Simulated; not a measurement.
Consider the cleavage of the B–Si bond: `FB(S)[SiH2][SiH3]` + CH₃NH₂ → `CNB(F)S` + `[SiH3][SiH3]`.

Computed with an electronic-structure code on PBE0-D4/def2-TZVP structures; ΔE is electronic, products minus reactants. CCSD(T)/CBS adds triple-zeta CCSD(T) − MP2 to the extrapolated MP2 energy (def2 sets, frozen cores). DFT in def2-TZVPP. B3LYP here is the variant with VWN-RPA as its local correlation; programs differ in this. Each species was taken in one conformer, which may not be the lowest.

Task: Is it downhill or uphill in electronic energy at CCSD(T)/CBS, and by how much? (Best estimate.)

Result: Computed: Downhill: ΔE = -1.36 eV.

Task: What do these levels give: r2SCAN-D4, B3LYP-D4, ωB97X-V, PBE0, HF/def2-QZVPP, MP2/def2-QZVPP? (Estimate.)

Result: The calculation gave: r2SCAN-D4 -1.35, B3LYP-D4 -1.37, ωB97X-V -1.38, PBE0 -1.32, HF/def2-QZVPP -1.56, MP2/def2-QZVPP -1.41 eV.

Largest T1 diagnostic among the species: 0.015.

From PBE to PBE0 (25 % exact exchange), in def2-TZVPP and without D4, ΔE moves by −0.08 eV. In def2-TZVPP, CCSD(T) changes the Hartree–Fock value by +0.18 eV (the triples alone add +0.03 eV) and MP2 changes it by +0.14 eV.

Wall times of runs on species here (7 to 11 atoms): PBE0-D4/def2-TZVPP single point (4 runs), 1.1 to 3.8 s each; CCSD(T)/def2-TZVPP single point (4 runs), 6.5 s to 2.3 min each. They ran on 2 to 4 threads of Intel Xeon Platinum 8488C or virtual AMD Turin (where recorded). Some hosts were shared, so the times are rough. The program was a development build.
